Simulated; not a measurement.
Results of a calculation; reference values are marked as such.
Mt, configuration [Rn] 5f14 6d7 7s2 (a chosen configuration; the ground configuration is not known). Level of theory: Dirac Kohn-Sham, PBE, spin-unpolarised, spherical densities, finite nucleus; open shells fill j = l - 1/2 first; Fermi nuclear charge, rms radius 6.02 fm (estimated from 0.836 A^(1/3) + 0.57 fm) (a radial shooting solver on a logarithmic mesh with Libxc functionals).

Unscreened Slater integrals over Kohn-Sham orbitals (cm^-1). Large and small components are both included.

| integral | value |
|---|---|
| F0(6d5/2,6d5/2) | 95770 |
| F2(6d5/2,6d5/2) | 49211 |
| F4(6d5/2,6d5/2) | 32313 |
| F0(6d5/2,6d3/2) | 100090 |
| F2(6d5/2,6d3/2) | 51473 |
| G2(6d5/2,6d3/2) | 51182 |
| G4(6d5/2,6d3/2) | 33736 |
| F0(6d5/2,7s1/2) | 81093 |
| G2(6d5/2,7s1/2) | 31527 |
| F0(6d5/2,6p3/2) | 113650 |
| F2(6d5/2,6p3/2) | 53548 |
| G1(6d5/2,6p3/2) | 59927 |
| G3(6d5/2,6p3/2) | 37333 |
| F0(6d3/2,6d3/2) | 105050 |
| F2(6d3/2,6d3/2) | 54585 |
| F0(6d3/2,7s1/2) | 83406 |
| G2(6d3/2,7s1/2) | 28406 |
| F0(6d3/2,6p3/2) | 121130 |
| F2(6d3/2,6p3/2) | 59931 |
| G1(6d3/2,6p3/2) | 70947 |
| G3(6d3/2,6p3/2) | 44160 |
| F0(7s1/2,7s1/2) | 73181 |
| F0(7s1/2,6p3/2) | 89590 |
| G1(7s1/2,6p3/2) | 12185 |
| F0(6p3/2,6p3/2) | 148470 |
| F2(6p3/2,6p3/2) | 81179 |

Run time: the run behind this took 0.32 s on one thread (processor not recorded).
